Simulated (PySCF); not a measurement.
Here is a job for PySCF.
```python
from pyscf import gto, scf, dft

mol = gto.M(
    atom='''
C    -0.737154    0.122627    0.078956
O     0.689446   -0.101330   -0.156018
H    -1.288289   -0.589333   -0.533403
H    -0.971855    1.132604   -0.253429
H    -1.000201    0.000283    1.128716
H     0.939683   -1.018858    0.088706
H     1.228020    0.550182    0.343820
''',
    basis='def2-svp',
    charge=1,
    spin=0,
    verbose=4,
)

mf = dft.RKS(mol)
mf.xc = 'm062x'
mf.kernel()
```

Question: What does this run give for the Mulliken (on the basis functions themselves) charges in atom order, HOMO-LUMO gap, number of basis functions, nuclear repulsion energy?

Answer: 
```json
{
 "Mulliken (on the basis functions themselves) charges in atom order": "C1 0.03, O2 -0.09, H3 0.15, H4 0.15, H5 0.14, H6 0.31, H7 0.31",
 "HOMO-LUMO gap": "13.51 eV",
 "number_of_basis_functions": "53",
 "nuclear_repulsion_energy": "46.4093 Eh"
}
```
